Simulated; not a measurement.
Consider the cleavage of the Si–B bond: `FB(S)[SiH2][SiH3]` + `[CH2]1[NH][AlH]1` → `[SiH3][SiH2][N]1[CH2][AlH]1` + `FBS`.

Program: an electronic-structure code. Geometries: PBE0-D4/def2-TZVP. ΔE: electronic, gas phase. CCSD(T)/CBS is the MP2 limit (def2-TZVPP, def2-QZVPP) plus CCSD(T) − MP2 in def2-TZVPP, frozen cores. This one scheme is used for every species. Each species was taken in one conformer, which may not be the lowest.

```tsv
level	ΔE (kJ/mol)
SCS-MP2/def2-TZVPP	-92.6
MP2/def2-QZVPP	-91.4
```

What does CCSD(T)/CBS give? (Estimate.)

Computed: -82.2 kJ/mol. The listed levels differ from it by -10.4, -9.2 kJ/mol.

Largest T1 diagnostic among the species: 0.015.

From PBE to PBE0 (25 % exact exchange), in def2-TZVPP and without D4, ΔE moves by −7.4 kJ/mol. The D4 term adds −4.2 kJ/mol with B3LYP and −2.4 kJ/mol with PBE0; it sums over pairs of atoms, weighted by their polarisabilities, and B3LYP, whose exchange is more repulsive, gets the larger term.

B3LYP here is the variant with VWN-RPA as its local correlation; programs differ in this.

CCSD(T)/CBS has its own doubt, a few kJ/mol and more with outer-core shells, so smaller differences from it don't rank the levels.

Wall-clock times of runs on species here (5 to 13 atoms): PBE0-D4/def2-TZVPP single point (4 runs), 0.65 to 3.8 s each on 2 to 4 threads; CCSD(T)/def2-QZVPP single point, 3.1 min on 2 threads. They ran on Arm Neoverse V2 or virtual AMD Turin (where recorded). Some hosts were shared, so the times are rough. The program was a development build.
